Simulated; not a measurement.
All-electron atom: N4+ in 1s1 2s1 2p1 (not the ground configuration). All-electron calculation, scalar-relativistic Kohn-Sham, BLYP, spin-polarised, spherical densities, point nucleus; open shells are filled with parallel spins first. Program: a radial shooting solver on a logarithmic mesh with Libxc functionals.

Normalised radial functions P(r) = r R(r), r in bohr:

r,2s up
0.008923,0.0952
0.01239,0.1288
0.0172,0.1727
0.02387,0.2282
0.03314,0.2957
0.046,0.3722
0.06386,0.4494
0.08864,0.5089
0.1231,0.5200
0.1708,0.4394
0.2371,0.2242
0.3292,-0.1385
0.457,-0.5879
0.6344,-0.9663
0.8806,-1.0698
1.222,-0.8238
1.697,-0.4155
2.356,-0.1223
3.27,-0.0176
4.54,-0.0010
6.302,0.0000

2s up: eigenvalue -99.257 eV, 1 radial node at r = 0.294 bohr, <r> = 0.968 bohr, 90 % of the charge inside 1.49 bohr.

The run behind this took 0.08 s of wall time on one thread (processor not recorded).
